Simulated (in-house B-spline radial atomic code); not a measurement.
Orbital energies and mean radii along the 44-electron series, configuration 1s2 2s2 2p6 3s2 3p6 3d10 4s2 4p6 4d3/2(4) 4d5/2(4). The effective charge is n√(-2ε), a non-relativistic measure. Computed with a radial B-spline atomic code at the basis-set limit: Dirac-Hartree-Fock, jj configuration that fills j = l - 1/2 first, finite nuclei.

| ion | Z | energy of 4s1/2 (Eh) | mean radius of 4s1/2 (bohr) | energy of 4d3/2 (Eh) | mean radius of 4d3/2 (bohr) | energy of 4p1/2 (Eh) | mean radius of 4p1/2 (bohr) | energy of 3d5/2 (Eh) | mean radius of 3d5/2 (bohr) | effective charge of 4s1/2 |
| --- | --- | --- | --- | --- | --- | --- | --- | --- | --- | --- |
| Yb26+ | 70 | -47.92 | 0.45868 | -36.279 | 0.48225 | -44.466 | 0.4602 | -89.518 | 0.19653 | 39.159 |
| Lu27+ | 71 | -50.67 | 0.44853 | -38.574 | 0.47051 | -47.113 | 0.44953 | -94.075 | 0.19289 | 40.267 |
| Hf28+ | 72 | ? | ? | ? | ? | ? | ? | ? | ? | ? |
| Ta29+ | 73 | -56.408 | 0.42938 | -43.362 | 0.44868 | -52.645 | 0.42946 | -103.52 | 0.18598 | 42.486 |
| W30+ | 74 | -59.399 | 0.42034 | -45.855 | 0.4385 | -55.53 | 0.42001 | -108.41 | 0.18271 | 43.598 |
| Re31+ | 75 | -62.472 | 0.41163 | -48.415 | 0.42878 | -58.497 | 0.41093 | -113.42 | 0.17955 | 44.711 |
| Os32+ | 76 | -65.627 | 0.40323 | -51.042 | 0.41949 | -61.546 | 0.40218 | -118.53 | 0.17649 | 45.827 |
| Ir33+ | 77 | -68.867 | 0.39512 | -53.735 | 0.41058 | -64.677 | 0.39375 | -123.75 | 0.17354 | 46.944 |
| Pt34+ | 78 | ? | ? | ? | ? | ? | ? | ? | ? | ? |
| Au35+ | 79 | -75.601 | 0.3797 | -59.321 | 0.39384 | -71.191 | 0.37777 | -134.53 | 0.16791 | 49.186 |
| Hg36+ | 80 | -79.098 | 0.37237 | -62.215 | 0.38597 | -74.575 | 0.37019 | -140.08 | 0.16523 | 50.31 |
| Tl37+ | 81 | -82.682 | 0.36527 | -65.175 | 0.3784 | -78.046 | 0.36286 | -145.74 | 0.16263 | 51.438 |
| Pb38+ | 82 | -86.355 | 0.3584 | -68.203 | 0.37111 | -81.605 | 0.35577 | -151.52 | 0.16012 | 52.568 |
| Bi39+ | 83 | -90.118 | 0.35173 | -71.298 | 0.36409 | -85.252 | 0.34891 | -157.4 | 0.15767 | 53.701 |
| Po40+ | 84 | -93.971 | 0.34526 | -74.461 | 0.35733 | -88.99 | 0.34225 | -163.4 | 0.1553 | 54.837 |
| At41+ | 85 | ? | ? | ? | ? | ? | ? | ? | ? | ? |
| Rn42+ | 86 | -101.96 | 0.33289 | -80.99 | 0.34451 | -96.738 | 0.32955 | -175.72 | 0.15076 | 57.119 |
| Fr43+ | 87 | -106.09 | 0.32696 | -84.356 | 0.33843 | -100.75 | 0.32347 | -182.05 | 0.14859 | 58.266 |

Problem. Fill in the row of Hf28+.

Solution. energy of 4s1/2 (Eh): -53.499; mean radius of 4s1/2 (bohr): 0.43877; energy of 4d3/2 (Eh): -40.935; mean radius of 4d3/2 (bohr): 0.45933; energy of 4p1/2 (Eh): -49.839; mean radius of 4p1/2 (bohr): 0.43929; energy of 3d5/2 (Eh): -98.744; mean radius of 3d5/2 (bohr): 0.18937; effective charge of 4s1/2: 41.376.

Problem. Fill in the row of Pt34+.

Solution. energy of 4s1/2 (Eh): -72.191; mean radius of 4s1/2 (bohr): 0.38728; energy of 4d3/2 (Eh): -56.494; mean radius of 4d3/2 (bohr): 0.40204; energy of 4p1/2 (Eh): -67.891; mean radius of 4p1/2 (bohr): 0.38562; energy of 3d5/2 (Eh): -129.08; mean radius of 3d5/2 (bohr): 0.17068; effective charge of 4s1/2: 48.064.

Problem. Fill in the row of At41+.

Solution. energy of 4s1/2 (Eh): -97.918; mean radius of 4s1/2 (bohr): 0.33898; energy of 4d3/2 (Eh): -77.692; mean radius of 4d3/2 (bohr): 0.35081; energy of 4p1/2 (Eh): -92.818; mean radius of 4p1/2 (bohr): 0.33581; energy of 3d5/2 (Eh): -169.51; mean radius of 3d5/2 (bohr): 0.153; effective charge of 4s1/2: 55.977.

Problem. How does the screening of 4s1/2 change?

Solution. Z less the effective charge goes from 30.84 at Z = 70 to 28.73 at Z = 87; as the effective charge is taken from the energy by the non-relativistic formula, relativistic binding enters this too.

Timing: 18 timed runs behind this took 0.39 to 1.2 s of wall time each (median 0.58 s), on one thread (processor not recorded).
